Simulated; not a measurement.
`C[Si](C)(N)S` and `C[Si](C)(F)S` differ in one atom or group.

PBE0-D4/def2-TZVP geometries, multiplicity 1. Each molecule was computed in one conformer, which needn't be the lowest.

| property | `C[Si](C)(N)S` |
| --- | --- |
| LUMO energy (ωB97M-V/def2-TZVPP) / eV | 1.94 |
| HOMO energy (B3LYP/def2-TZVPP) / eV | -6.70 |
| LUMO energy (PBE0/def2-TZVPP) / eV | 0.44 |
| HOMO energy (ωB97M-V/def2-TZVPP) / eV | -9.16 |
| HOMO–LUMO gap (PBE0/def2-TZVPP) / eV | 7.38 |
| size of the dipole moment (ωB97M-V/def2-TZVPP) / D | 1.23 |

(1) What does the change do to each property? (An estimate is asked.)

Results:

(1) The calculation gave: 
```json
{"property": "LUMO energy (ωB97M-V/def2-TZVPP) / eV", "`C[Si](C)(F)S`": "1.94", "shift": "0.00"}
{"property": "HOMO energy (B3LYP/def2-TZVPP) / eV", "`C[Si](C)(F)S`": "-7.13", "shift": "-0.43"}
{"property": "LUMO energy (PBE0/def2-TZVPP) / eV", "`C[Si](C)(F)S`": "0.30", "shift": "-0.14"}
{"property": "HOMO energy (ωB97M-V/def2-TZVPP) / eV", "`C[Si](C)(F)S`": "-9.58", "shift": "-0.42"}
{"property": "HOMO–LUMO gap (PBE0/def2-TZVPP) / eV", "`C[Si](C)(F)S`": "7.68", "shift": "0.30"}
{"property": "size of the dipole moment (ωB97M-V/def2-TZVPP) / D", "`C[Si](C)(F)S`": "2.67", "shift": "1.44"}
```

With PBE0 the HOMO falls by 0.44 eV and the LUMO falls by 0.14 eV, so the gap widens by about 0.30 eV. PBE moves the HOMO by -0.43 eV and ωB97M-V by -0.42 eV. Dipoles are sizes alone; their direction can turn.

B3LYP here is the variant with VWN-RPA as its local correlation; programs differ in this.

Positive LUMOs are unbound, so they and the gaps depend on the basis.

Wall times of runs on species here (12 to 14 atoms): PBE0-D4/def2-TZVPP single point (2 runs), 3.8 to 4.9 s each; B97M-V/def2-TZVPP single point, 11 s; wB97M-V/def2-TZVPP single point (2 runs), 14 to 17 s each; PBE0-D4/def2-TZVP relaxation (2 runs), 29 s to 2.1 min each; PBE0-D4/def2-TZVP vibrational analysis, 3 min. They ran on 4 threads of Arm Neoverse V1. The hosts were shared, so the times are rough. The program was a development build.
